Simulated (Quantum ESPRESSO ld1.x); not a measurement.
All-electron atom: the americium ion Am83+ in [Ne] 3s2. Calculated with ld1.x of Quantum ESPRESSO 7.5: scalar-relativistic Kohn-Sham, LDA (Slater exchange, VWN5 correlation), spin-polarised, spherical densities, point nucleus.

Unscreened Slater integrals over Kohn-Sham orbitals (eV). They are taken over the spin-up orbitals.

integral,value
"F0(3s,3s)",186.51
"F0(3s,2p)",242.80
"G1(3s,2p)",26.437
"F0(3s,2s)",240.42
"G0(3s,2s)",21.592
"F0(3s,1s)",286.93
"G0(3s,1s)",16.789
"F0(2p,2p)",491.02
"F2(2p,2p)",230.55
"F0(2p,2s)",469.68
"G1(2p,2s)",274.33
"F0(2p,1s)",673.88
"G1(2p,1s)",125.95
"F0(2s,2s)",457.73
"F0(2s,1s)",657.31
"G0(2s,1s)",72.164
"F0(1s,1s)",2018.9

Timing: the calculation behind this took 0.73 s (wall time) on one thread (processor not recorded).
